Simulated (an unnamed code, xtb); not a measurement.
Ranking isomers of C5H3NOSe

4 gas-phase structures of C5H3NOSe, from a drawn sample of its isomers (lower ones may exist). Each was relaxed with GFN2-xTB:

A. `N#Cc1ccoc1[SeH]`, a singlet
B. `N#Cc1ccc(O)[se]1`, a singlet
C. `C=CC(=C=O)[Se]C#N`, a singlet
D. `C#Cc1nc[se]c1O`, a singlet

Make a reasoned guess at their ranking by r2SCAN-D4/def2-SVP single-point energy.

Calculated order at r2SCAN-D4/def2-SVP: B (0.0), A (5.2), C (31.6), D (32.8) kcal/mol.

Energies above the lowest of each column, in kcal/mol; the last columns are at B3LYP/def2-SVP geometries and were run for some of them only (a dash: not run or not comparable):

| structure | GFN2-xTB | HF/STO-3G | r2SCAN-D4/def2-SVP | B3LYP/def2-SVP | CCSD(T)/def2-SVP + ΔMP2/def2-TZVPP |
| --- | --- | --- | --- | --- | --- |
| B | 7.6 | 7.8 | 0.0 | 0.0 | 0.0 |
| A | 0.0 | 0.0 | 5.2 | 2.5 | 6.4 |
| C | 40.0 | 51.6 | 31.6 | 25.5 | 26.8 |
| D | 21.1 | 50.3 | 32.8 | – | – |

CCSD(T)/def2-SVP + ΔMP2/def2-TZVPP puts B lowest of those it was run on; GFN2-xTB picks A, HF/STO-3G picks A. Flexible structures stand in one conformer each, not always the lowest. Frequencies (GFN2-xTB) were run for A, B, C alone. The ΔMP2 step shifts differences by up to 5.2 kcal/mol, which makes them less sure. ΔMP2 is the change of the MP2 energy from the smaller to the larger basis.

Over these structures GFN2-xTB departs from r2SCAN-D4/def2-SVP by 8.2 kcal/mol on average once a common shift is removed. The r2SCAN-D4/def2-SVP energy: about 2.3 s on a shared host (unnamed code).

Hardware used for the timed runs behind this: 4 threads of Arm Neoverse V1. The machines were shared with other jobs. The unnamed code was a development build.
